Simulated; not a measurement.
The numbers below are computed, except where a source is named.
Os4+, configuration [Xe] 4f14 5d4. Code: a radial shooting solver on a logarithmic mesh with Libxc functionals. Model: scalar-relativistic Kohn-Sham, PBE, spin-unpolarised, spherical densities, finite nucleus; Fermi nuclear charge, rms radius 5.4126 fm.

Unscreened Slater integrals over Kohn-Sham orbitals (cm^-1).

integral    value
F0(5d,5d)  128850
F2(5d,5d)   68075
F4(5d,5d)   45439
F0(5d,5p)  145210
F2(5d,5p)   72845
G1(5d,5p)   87593
G3(5d,5p)   54463
F0(5d,4f)  164740
F2(5d,4f)   39884
F4(5d,4f)   18891
G1(5d,4f)   14164
G3(5d,4f)   12974
G5(5d,4f)   10282
F0(5d,5s)  151080
G2(5d,5s)   57407
F0(5p,5p)  171870
F2(5p,5p)   93015
F0(5p,4f)  210500
F2(5p,4f)   66777
G2(5p,4f)   27443
G4(5p,4f)   22692
F0(5p,5s)  182960
G1(5p,5s)  122430
F0(4f,4f)  363170
F2(4f,4f)  177840
F4(4f,4f)  112690
F6(4f,4f)   81395
F0(4f,5s)  235550
G3(4f,5s)   34830
F0(5s,5s)  197290

Derived for the open shells (J is the average intra-shell exchange parameter used in DFT+U). 5d: Racah B = F2/49 - 5 F4/441 = 874.1 cm^-1, C = 35 F4/441 = 3606 cm^-1, C/B = 4.13, F4/F2 = 0.667, J = (F2 + F4)/14 = 8108 cm^-1.

Cost: the calculation behind this needed 0.19 s (wall time) on one thread (processor not recorded).
